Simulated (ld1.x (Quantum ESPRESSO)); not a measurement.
# How hard is this lawrencium (Lr) TM potential?

lawrencium, norm-conserving Troullier–Martins (Kleinman–Bylander form), made with ld1.x (Quantum ESPRESSO) 7.5 (PBE, scalar-relativistic). Core [Xe] 4f14 5d10 6s2, reference 5f14 6p6 6d0 7s1.75 7p1.25. Waves: 7s (bound): rc 2.70 bohr; 6p (bound): rc 1.35 bohr; 5f (bound): rc 1.20 bohr; 6d (bound, empty): rc 2.35 bohr. Local part: the d channel. Core correction: none.

Occupied shells without a wave of their own: 7p. They enter only through the test configuration that unscreens the potential.

The pseudo-atom Hamiltonian at the reference potential is diagonalised in spherical Bessel functions j_l(qr) that vanish at 20 bohr, with q² up to the cutoff. All-electron valence levels (Ry): 7s -0.5034, 6p -2.4128, 7p -0.1526, 5f -1.0885, 6d -0.2417.

Task: How do the lowest levels (Ry) of each channel move with the cutoff, and are there ghosts?

Result:

```json
{"cutoff (Ry)": "8", "s #1": "-0.6209", "s #2": "-0.4928", "p #1": "-2.2153", "p #2": "-0.1392", "p #3": "0.0236", "f #1": "0.0781", "d #1": "-0.2016", "d #2": "0.0298", "Σ f·Δε (mRy)": "17554.9"}
{"cutoff (Ry)": "25", "s #1": "-0.9348", "s #2": "-0.5033", "p #1": "-2.3615", "p #2": "-0.1534", "p #3": "0.0201", "f #1": "0.0780", "d #1": "-0.2416", "d #2": "0.0269", "Σ f·Δε (mRy)": "16641.2"}
{"cutoff (Ry)": "50", "s #1": "-0.9365", "s #2": "-0.5034", "p #1": "-2.4067", "p #2": "-0.1552", "p #3": "0.0197", "f #1": "0.0780", "d #1": "-0.2417", "d #2": "0.0269", "Σ f·Δε (mRy)": "16367.2"}
{"cutoff (Ry)": "100", "s #1": "-0.9365", "s #2": "-0.5034", "p #1": "-2.4125", "p #2": "-0.1554", "p #3": "0.0196", "f #1": "-0.7015", "d #1": "-0.2417", "d #2": "0.0269", "Σ f·Δε (mRy)": "5418.8"}
{"cutoff (Ry)": "180", "s #1": "-0.9365", "s #2": "-0.5034", "p #1": "-2.4128", "p #2": "-0.1554", "p #3": "0.0196", "f #1": "-1.0870", "d #1": "-0.2417", "d #2": "0.0269", "Σ f·Δε (mRy)": "20.9"}
{"cutoff (Ry)": "400", "s #1": "-0.9365", "s #2": "-0.5034", "p #1": "-2.4128", "p #2": "-0.1555", "p #3": "0.0196", "f #1": "-1.0884", "d #1": "-0.2417", "d #2": "0.0269", "Σ f·Δε (mRy)": "0.0"}
```

Result: ghost state, extra bound levels that the all-electron valence spectrum of the same l lacks: s at -12.7 eV (a true bound ghost makes a file unfit for plane-wave use); 10 mRy is reached at 200 Ry and 1 mRy at 300 Ry.

2 of 7 tests not solved or not reliable.

Run time: the calculation behind this took 2.9 s of wall time on one thread (processor not recorded).
